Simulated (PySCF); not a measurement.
NQR parameters of SMILES S[c-]12->[Hf+]345([Cl])([Cl])([Cl])<-[cH]([cH]->3[cH]->41)[cH]->52, C₅H₅Cl₃HfS

Geometry (Å), atoms numbered from 1 in this order:
```xyz
15

Hf   -0.3914    0.0213   -1.3207
C     0.2849   -0.8232    0.9168
S     0.5687   -2.5506    1.0876
C    -0.9894   -0.2106    1.0703
C    -0.8364    1.1779    0.8325
C     0.5231    1.4239    0.5248
C     1.2195    0.1932    0.5837
H     1.5640   -2.6201    0.1757
H    -1.9172   -0.7290    1.3066
H    -1.6319    1.9224    0.8538
H     0.9560    2.3883    0.2616
H     2.2790    0.0394    0.3863
Cl    1.4160   -1.0662   -2.3964
Cl   -0.7444    2.0069   -2.5315
Cl   -2.3334   -1.2499   -1.7070
```

Level of theory for the field gradients with picture change: PBE0/pcSseg-1 (x2c-TZVPall-2c with s functions decontracted on Hf, pcSseg-1 with s functions decontracted on Cl, pcSseg-1 with s functions decontracted on S), spin–orbit X2C-1e with SNSO screening, gas phase, finite nuclei, structure from PBE0-D3(BJ)/def2-SVP (PySCF integrals, density fitting).

Quadrupole moments (barn): 177Hf 3.37, 35Cl -0.08165, 33S -0.0678. Density functionals give field gradients at transition metals only roughly, most of all for d10 centres.

(1) Give Vzz, the asymmetry η and eQq/h.

(2) Where would the pure NQR of 35Cl at Cl13/Cl14/Cl15 lie?

(3) What do the heavy atoms' gradients become without picture change?

Results:

(1) 
```json
{"nucleus": "177Hf", "atoms": "Hf1", "Vzz (au)": "1.284", "η": "0.29", "eQq/h (MHz)": "1016.7"}
{"nucleus": "35Cl", "atoms": "Cl13/Cl14/Cl15", "Vzz (au)": "0.773", "η": "0.38", "eQq/h (MHz)": "-14.84"}
{"nucleus": "33S", "atoms": "S3", "Vzz (au)": "-2.803", "η": "0.71", "eQq/h (MHz)": "44.7"}
```

(2) I = 3/2: ν = ½|eQq/h|(1 + η²/3)^½ = 8 MHz, an estimate for the free molecule; solids mostly lie some per cent lower.

(3) 
```
atoms  with picture change  without
  Hf1                1.284    1.351
```

Vzz in au. Without picture change the untransformed operator acts on decoupled orbitals, whose amplitude near the nucleus is too large.

Cost: the PySCF run behind this (15 atoms in its input) took 26 min (wall time) on one thread of Arm Neoverse V2, with a peak memory of 3.1 GiB. The host was shared with other jobs.
